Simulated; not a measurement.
Au(CO)Cl (AuCClO). Total charge 0; singlet. Geometry PBE-D4/def2-TZVP; atoms count from 1.

```xyz
4

Au    0.563   -0.255    0.256
C    -1.023    0.459   -0.463
O    -1.988    0.894   -0.900
Cl    2.448   -1.099    1.107
```

In the def2 sets Au takes a core potential; there is no spin–orbit coupling.

Q: Estimate the Mulliken populations from the PBE0/def2-TZVP orbitals of the program.

A: 
```tsv
atom	charge (e)	d electrons
Au1	0.42	9.33
C2	0.02	–
O3	-0.03	–
Cl4	-0.42	–
```
Mulliken values and Mayer orders depend strongly on the basis.

Q: And the Mayer bond orders between bonded heavy atoms (over 0.3)?

A: Au1–C2 1.15 (1.88 Å); Au1–Cl4 0.91 (2.23 Å); C2–O3 2.38 (1.14 Å).
